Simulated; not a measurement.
Input for the program:
Input:
```yaml
crystal:
  periodic: [false, false, false]
  atoms:
    - {symbol: C, position_ang: [-1.02179729, 0.00441857, -0.05802083]}
    - {symbol: Cl, position_ang: [0.54796997, -0.00236959, 0.03111544]}
    - {symbol: H, position_ang: [-1.58802518, 0.94412265, -0.09525762]}
    - {symbol: H, position_ang: [-1.59668052, -0.93035099, -0.08557986]}
basis:
  gaussian:
    orbitals: def2-SVP
hamiltonian:
  xc: pbe
total_charge: 1
```

Question: Give the total energy at the level PBE/def2-SVP.

Answer: -498.701068 Ha

Question: Give the number of basis functions at the level PBE/def2-SVP.

Answer: 42
